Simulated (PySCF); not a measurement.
CH$_{4}$NO, charge +1, singlet, geometry from GFN2-xTB.

PySCF was given this input:
```python
from pyscf import gto, scf, dft

mol = gto.Mole()
mol.atom = '''
    N    -1.079731    0.243807    0.157699
    C     0.406750    0.243899   -0.264919
    O     1.094770   -0.627805    0.073073
    H    -1.302253    1.084187    0.712797
    H    -1.695311    0.237833   -0.669897
    H    -1.269485   -0.598636    0.727304
    H     0.626506    1.129011   -0.869170
'''
mol.basis = '6-31g'
mol.charge = 1
mol.spin = 0
mol.verbose = 4
mol.build()

mf = dft.RKS(mol)
mf.xc = 'm062x'
mf.kernel()
```

Task: What does this run give for the HOMO-LUMO gap, nuclear repulsion energy, HOMO energy, total energy?

Result: 
The HOMO-LUMO gap is 10.69 eV, the nuclear repulsion energy comes out as 76.8797 Eh and the HOMO energy comes out as -16.74 eV. The total energy comes out as -170.0535 Eh.
